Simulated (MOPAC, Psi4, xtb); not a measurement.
Intermolecular potential of C2H6 ··· Br2 (SMILES CC and BrBr). Monomers: optimised at B3LYP-D3(BJ) (def2-TZVP), held rigid. Orientation: a random orientation, not optimised. R is the distance of the centres of mass, along which the second monomer moves.

Geometry at R = 5.40 Å (first 8 atoms: monomer A):
```
10

C     -0.7540     0.0488     0.1071
C      0.7540    -0.0488    -0.1071
H     -1.2344     0.6052    -0.7002
H     -1.2144    -0.9405     0.1448
H     -0.9898     0.5578     1.0438
H      1.2344    -0.6049     0.7004
H      0.9898    -0.5581    -1.0436
H      1.2143     0.9405    -0.1451
Br     2.4128    -4.5937     3.3394
Br     3.0686    -2.4568     2.7339
```

GFN1-xTB (xtb); AM1, restricted, heats of formation (MOPAC); SAPT0/jun-cc-pVDZ, frozen core (Psi4).

Interaction energies in kcal/mol:

| R / Å | GFN1-xTB | AM1 |
|---|---|---|
| 4.84 | -0.50 | 0.36 |
| 5.01 | -0.60 | 0.14 |
| 5.19 | -0.57 | 0.04 |
| 5.40 | -0.49 | 0.01 |
| 5.62 | -0.40 | 0.01 |
| 5.76 | -0.35 | 0.01 |
| 6.06 | -0.26 | 0.00 |
| 6.40 | -0.19 | 0.00 |
| 6.90 | -0.12 | -0.01 |
| 7.56 | -0.07 | 0.00 |
| 8.61 | -0.03 | 0.00 |
| 9.91 | -0.01 | 0.00 |

Question: Predict the corresponding SAPT0/jun-cc-pVDZ column.

Answer: 4.84: 0.60; 5.01: 0.11; 5.19: -0.14; 5.40: -0.24; 5.62: -0.25; 5.76: -0.24; 6.06: -0.19; 6.40: -0.14; 6.90: -0.08; 7.56: -0.05; 8.61: -0.02; 9.91: -0.01 (kcal/mol).
